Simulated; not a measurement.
Two isomers of C2H5NSi: A = `NC#C[SiH3]`, B = `C#C[SiH2]N`.

Gas-phase electronic energies from the program, PBE0-D4/def2-TZVP geometries. CCSD(T)/CBS adds triple-zeta CCSD(T) − MP2 to the extrapolated MP2 energy (def2 sets, frozen cores). DFT in def2-TZVPP. Each species was taken in one conformer, which may not be the lowest.

Which is lower in electronic energy at CCSD(T)/CBS, and by how much? (Best estimate.)

The program gave: B, by 25.1 kcal/mol.

Give E(B) − E(A) in kcal/mol with MP2/def2-TZVPP, BLYP-D4, CCSD/def2-TZVPP, PBE-D4, r2SCAN-D4, ωB97M-V, HF/def2-TZVPP. (An estimate is asked.)

The calculation gave: MP2/def2-TZVPP -24.9, BLYP-D4 -20.4, CCSD/def2-TZVPP -24.4, PBE-D4 -18.0, r2SCAN-D4 -20.5, ωB97M-V -23.0, HF/def2-TZVPP -23.5. None reverses the order clearly.

Does the order hold for the free energy at 298.15 K (harmonic terms from PBE0-D4)? (Estimate.)

The calculation gave: Yes: G(B) − G(A) = -23.1 kcal/mol, for one conformer each. Modes under 60 cm⁻¹, often nearly free rotors, make the harmonic entropy too high.

Largest T1 diagnostic: 0.013.

From BLYP to BHLYP (50 % exact exchange), in def2-TZVPP and without D4, E(B) − E(A) moves by −2.2 kcal/mol. Leaving LDA and LC-ωPBE aside and taking each functional with its dispersion term where it has one, the values spread over 5.0 kcal/mol, from ωB97M-V to PBE-D4. LDA lies +1.9 kcal/mol from PBE without D4.

Wall-clock times of runs on species here (9 atoms): BLYP-D4/def2-TZVPP single point (2 runs), 2.4 to 2.9 s each; PBE0-D4/def2-TZVPP single point (2 runs), 2.8 to 3.7 s each; wB97M-V/def2-TZVPP single point (2 runs), 12 to 14 s each; PBE0-D4/def2-TZVP vibrational analysis (2 runs), 2 to 2.8 min each. They ran on 2 threads of Arm Neoverse V1 or Intel Xeon Platinum 8259CL. The hosts were shared with other jobs. The program was a development build.
